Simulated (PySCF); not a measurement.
Substituent chemical shifts

Parent skeleton `[NH:1]=[CH:2][CH2:3][C:4]#[C:5][SiH3:6]`; one hydrogen on atom 2 is replaced by X. Hydrogens on one atom are averaged.

Theoretical values (PySCF 2.14.0 with density-fitted response routines): geometry: GFN2-xTB, shieldings: GIAO PBE0/pcSseg-1. Gas phase, one conformer, averaged over atoms made equivalent by symmetry, fast rotation or ring inversion, no relativistic terms.

δ = σ(ref) − σ, references computed at the same level: NH3 for $^{15}$N (σref 267.73); TMS for $^{13}$C (σref 186.93), $^{29}$Si (σref 349.16), $^{1}$H (σref 31.72).

(1) Give δ (ppm) for X = CH2SiH3, CONH2, CH2OH, CH2NH2, CCl3, CHF2, cPr, COOH.

(2) Which position responds most, and to which substituents?

## Answers

(1) 
```tsv
X	SMILES	N1	C2	C3	C4	C5	Si6	H(C3)	H(Si6)
CH2SiH3	[H]/N=C(\C[SiH3])CC#C[SiH3]	347.7	179.1	34.8	116.2	82.7	-99.5	3.41	4.26
CONH2	[H]/N=C(\CC#C[SiH3])C(N)=O	345.0	172.4	28.9	112.5	87.9	-99.1	3.59	4.35
CH2OH	[H]/N=C(\CO)CC#C[SiH3]	338.5	180.4	31.8	115.2	82.3	-99.3	3.35	4.22
CH2NH2	[H]/N=C(\CN)CC#C[SiH3]	343.4	178.1	34.0	116.7	81.3	-99.7	3.39	4.22
CCl3	[H]/N=C(\CC#C[SiH3])C(Cl)(Cl)Cl	369.1	171.4	26.5	110.2	89.5	-98.6	3.87	4.34
CHF2	[H]/N=C(/CC#C[SiH3])C(F)F	349.8	171.4	30.4	112.2	84.9	-98.8	3.66	4.24
cPr	[H]/N=C(\CC#C[SiH3])C1CC1	323.4	181.9	40.0	113.2	83.9	-99.3	3.28	4.27
COOH	[H]/N=C(/CC#C[SiH3])C(=O)O	371.7	169.1	31.0	112.6	84.9	-99.0	3.80	4.20
```

(2) N1: from 323.4 ppm with cPr to 371.7 ppm with COOH.

Experimental scales use liquid or dissolved standards, which lie at an offset from isolated NH3 (liquid NH3: subtract about 20 ppm). Unscaled 15N shifts of sp2 nitrogen come out 20 to 40 ppm too high even then.

Time and hardware: 8 timed runs behind this (PBE0/pcSseg-1 NMR shielding; inputs of 16 to 20 atoms) took 30 to 59 s of wall time each (median 36 s), on one thread of Arm Neoverse V1 or Arm Neoverse V2. The hosts were shared with other jobs.
